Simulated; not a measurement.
Values are calculated unless marked as measured or tabulated.
Correlation energies from several functionals, in hartree. Species: Am [Rn] 5f7 7s2; Rg [Rn] 5f14 6d10 7s1. Code: a radial shooting solver on a logarithmic mesh with Libxc functionals. Model: non-relativistic Kohn-Sham, exchange-only LDA, spin-polarised, spherical densities, point nucleus. Every spin shell is full or empty, so the densities are truly spherical. Functionals are evaluated on that one density, not self-consistently.

PW92: Am -10.013; Rg -12.082
VWN5: Am -10.053; Rg -12.129
PBE: Am -5.9678; Rg -7.3444
PBEsol: Am -6.6621; Rg -8.1585
LYP: Am -5.1559; Rg -6.1961
OP (B88): Am -5.0620; Rg -6.1156
TPSS: Am -5.9657; Rg -7.3376
SCAN: Am -6.0401; Rg -7.4009

Cost: of two timed runs behind this, the shorter needed 0.31 s of wall time and the longer 0.35 s, on one thread (processor not recorded).
